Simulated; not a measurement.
Isolated molecules relaxed with PBE0-D4/def2-TZVP; ΔE leaves out vibrations. CBS: MP2 limit from def2 TZ/QZ plus the TZ coupled-cluster correction, frozen cores. DFT in def2-TZVPP. For Ga outer-core shells are correlated without core-valence functions, which leaves a few kJ/mol of doubt a bond. Scalar relativity is left out up to krypton. One conformer a species, not always the lowest.

Consider the redistribution: `[CH3][Ga]([F])[SiH3]` + `[CH3][AlH][OH]` → `[CH3][GaH][SiH3]` + `[CH3][Al]([OH])[F]`.

`[CH3][Ga]([F])[SiH3]`:

```xyz
10

C     0.068    1.936   -0.536
Ga    0.160   -0.018   -0.628
F     0.586   -0.613   -2.241
Si   -0.181   -1.787    0.973
H     0.640    2.375   -1.354
H     0.446    2.310    0.417
H    -0.972    2.257   -0.632
H    -0.270   -3.116    0.317
H     0.953   -1.801    1.938
H    -1.429   -1.544    1.747
```

`[CH3][AlH][OH]`:

Cartesian coordinates in Å:
```
C 0.908 -0.449 -0.761
Al -0.230 0.321 0.609
O -1.909 0.302 0.340
H 1.574 0.308 -1.189
H 0.327 -0.886 -1.576
H 1.554 -1.230 -0.346
H 0.309 0.967 1.957
H -2.533 0.665 0.966
```

`[CH3][GaH][SiH3]`:

```xyz
10

C     1.499    0.199   -1.155
Ga   -0.321    0.616   -0.524
Si   -1.263   -0.532    1.386
H     1.952   -0.643   -0.631
H     2.137    1.078   -1.017
H     1.484   -0.016   -2.227
H    -1.140    1.725   -1.291
H    -0.398   -0.332    2.586
H    -2.639   -0.092    1.744
H    -1.311   -2.002    1.131
```

`[CH3][Al]([OH])[F]`:

Z-matrix (Å, degrees):
```
C
Al 1 1.930
H 1 1.094 2 110.7
H 1 1.093 2 110.7 3 -118.2
H 1 1.091 2 111.9 3 120.8
O 2 1.689 1 120.6 3 61.4
F 2 1.654 1 121.2 3 -118.5
H 6 0.956 2 123.8 1 -179.9
```

```tsv
species	PBE-D4 energy (Eh)
`[CH3][Ga]([F])[SiH3]`	-2355.42856
`[CH3][AlH][OH]`	-358.60468
`[CH3][GaH][SiH3]`	-2256.16596
`[CH3][Al]([OH])[F]`	-457.89641
```

**Question.** Work out ΔE.

**Answer.** ΔE = (-2256.16596) + (-457.89641) − (-2355.42856) − (-358.60468) = -0.02913 Eh = -0.79 eV. CCSD(T)/CBS gives -0.89 eV.

Largest T1 diagnostic among the species: 0.014.

From PBE to PBE0 (25 % exact exchange), in def2-TZVPP and without D4, ΔE moves by −0.05 eV. Leaving LDA and LC-ωPBE aside and taking each functional with its dispersion term where it has one, the values, not all of them listed here, spread over 0.09 eV, from r2SCAN0-D4 to revPBE-D4. LDA lies −0.05 eV from PBE without D4.

Wall-clock times of runs on species here (8 to 10 atoms): revPBE-D4/def2-TZVPP single point (4 runs), 1.2 to 3.1 s each; PBE-D4/def2-TZVPP single point (4 runs), 1.6 to 3.7 s each; PBE0-D4/def2-TZVPP single point (4 runs), 1.8 to 4.9 s each; r2SCAN0-D4/def2-TZVPP single point (4 runs), 3.1 to 7.5 s each; CCSD(T)/def2-TZVPP single point (4 runs), 35 s to 2.5 min each; PBE0-D4/def2-TZVP vibrational analysis (4 runs), 60 s to 2.5 min each. They ran on 2 to 4 threads (processor not recorded). The program was a development build.
